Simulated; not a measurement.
`[SiH3]C1([SiH3])[SiH2]S1` + `N1[SiH2]P1` → `[SiH3]N1[SiH2]P1` + `[SiH3]C1[SiH2]S1`  (ligand exchange at the Si–C bond)

Isolated molecules relaxed with PBE0-D4/def2-TZVP; ΔE leaves out vibrations. CCSD(T)/CBS adds triple-zeta CCSD(T) − MP2 to the extrapolated MP2 energy (def2 sets, frozen cores). DFT in def2-TZVPP. B3LYP here is the variant with VWN-RPA as its local correlation; programs differ in this.

`[SiH3]C1([SiH3])[SiH2]S1`:

```xyz
13

Si    1.593   -0.558   -0.659
C    -0.005    0.192   -0.060
Si   -0.411    0.148    1.759
Si   -1.409    0.279   -1.249
S    -0.241    1.940   -0.766
H     1.645   -0.493   -2.143
H     2.750    0.184   -0.094
H     1.674   -1.979   -0.222
H    -0.371   -1.259    2.246
H    -1.770    0.709    1.977
H     0.580    0.948    2.524
H    -2.789    0.216   -0.727
H    -1.247   -0.327   -2.587
```

`N1[SiH2]P1`:

```xyz
7

N     0.919   -0.383    0.395
Si   -0.607   -0.488   -0.370
P    -0.052    0.763    1.341
H     1.854   -0.197    0.072
H    -0.801    0.148   -1.695
H    -1.320   -1.778   -0.250
H     0.007    1.935    0.506
```

`[SiH3]N1[SiH2]P1`:

Z-matrix (Å, degrees):
```
Si
N 1 1.715
H 1 1.486 2 109.6
H 1 1.486 2 108.3 3 120.3
H 1 1.490 2 112.0 3 -119.8
Si 2 1.709 1 149.0 3 -156.2
P 2 1.782 1 131.7 3 47.8
H 6 1.479 2 117.3 1 88.1
H 6 1.481 2 117.9 1 -51.7
H 7 1.437 2 99.7 1 79.9
```

`[SiH3]C1[SiH2]S1`:

Cartesian coordinates in Å:
```
Si -0.700 0.712 -1.172
C -0.171 -0.680 -0.057
Si 0.814 -0.367 1.469
S 1.632 -1.163 -0.276
H -0.622 0.311 -2.601
H -2.103 1.102 -0.860
H 0.197 1.874 -0.942
H -0.821 -1.553 -0.031
H 0.632 -1.262 2.631
H 1.141 1.026 1.840
```

Question: Is it downhill or uphill in electronic energy at CCSD(T)/CBS, and by how much? (Best estimate.)

Answer: The calculation gave: Downhill: ΔE = -12.6 kcal/mol.

Question: What do these levels give: PBE-D4, PBE0-D4, ωB97X-V, ωB97M-V, PBE, PBE0, B3LYP, HF/def2-TZVPP, CCSD/def2-TZVPP, CCSD(T)/def2-TZVPP, SCS-MP2/def2-QZVPP, CCSD/CBS(def2)? (Best estimate.)

Answer: Computed: PBE-D4 -11.0, PBE0-D4 -11.9, ωB97X-V -13.3, ωB97M-V -12.8, PBE -11.9, PBE0 -12.7, B3LYP -15.3, HF/def2-TZVPP -18.4, CCSD/def2-TZVPP -14.1, CCSD(T)/def2-TZVPP -13.2, SCS-MP2/def2-QZVPP -13.9, CCSD/CBS(def2) -13.5 kcal/mol.

Largest T1 diagnostic among the species: 0.015.

From PBE to PBE0 (25 % exact exchange), in def2-TZVPP and without D4, ΔE moves by −0.8 kcal/mol. In def2-TZVPP, CCSD(T) changes the Hartree–Fock value by +5.2 kcal/mol (the triples alone add +0.9 kcal/mol) and MP2 changes it by +5.4 kcal/mol.

Wall-clock times of runs on species here (7 to 13 atoms): PBE-D4/def2-TZVPP single point (4 runs), 2 to 4.8 s each on 2 to 4 threads; B97M-V/def2-TZVPP single point (3 runs), 6.5 to 17 s each on 2 threads; wB97X-V/def2-TZVPP single point (4 runs), 6.5 to 15 s each on 2 to 4 threads; PBE0-D4/def2-TZVP relaxation (4 runs), 16 to 42 s each on 2 to 4 threads; MP2/def2-QZVPP single point (4 runs), 11 to 54 s each on 2 to 4 threads; CCSD(T)/def2-TZVPP single point (4 runs), 20 s to 11 min each on 2 to 4 threads. They ran on various Arm Neoverse and Intel Xeon processors. The hosts were shared, and the program was a development build.
